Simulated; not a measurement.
Species: the plutonium ion Pu58+. Configuration: [Kr]. Calculated with a radial shooting solver on a logarithmic mesh with Libxc functionals: scalar-relativistic Kohn-Sham, SCAN, spin-polarised, spherical densities, finite nucleus; meta-GGA in the generalised Kohn-Sham scheme; Fermi nuclear charge, rms radius 5.8948 fm.

Normalised radial functions P(r) = r R(r), r in bohr:

r,3d,4p
0.0007593,0.0001,0.0090
0.0009653,0.0001,0.0131
0.001227,0.0002,0.0192
0.001547,0.0004,0.0278
0.001967,0.0007,0.0406
0.002501,0.0013,0.0591
0.003154,0.0024,0.0846
0.004009,0.0046,0.1221
0.005056,0.0084,0.1725
0.006428,0.0157,0.2440
0.008171,0.0291,0.3393
0.01031,0.0523,0.4569
0.0131,0.0946,0.6030
0.01652,0.1651,0.7574
0.021,0.2864,0.9041
0.0267,0.4814,0.9886
0.03367,0.7648,0.9441
0.0428,1.1735,0.6914
0.05441,1.6880,0.1870
0.06862,2.2241,-0.4824
0.08724,2.6807,-1.1360
0.11,2.8574,-1.3812
0.1399,2.6269,-0.9071
0.1778,1.9977,0.2773
0.2242,1.2261,1.5492
0.285,0.5545,2.1952
0.3624,0.1741,1.8290
0.457,0.0365,0.9837
0.5809,0.0040,0.3128
0.7326,0.0002,0.0581
0.9314,0.0000,0.0049

3d: eigenvalue -7025.6 eV, 0 radial nodes, <r> = 0.132 bohr, 90 % of the charge inside 0.202 bohr. 4p: eigenvalue -3900.1 eV, 2 radial nodes at r = 0.0583, 0.169 bohr, <r> = 0.295 bohr, 90 % of the charge inside 0.421 bohr.

Run time: the calculation behind this took 0.18 s of wall time on one thread (processor not recorded).
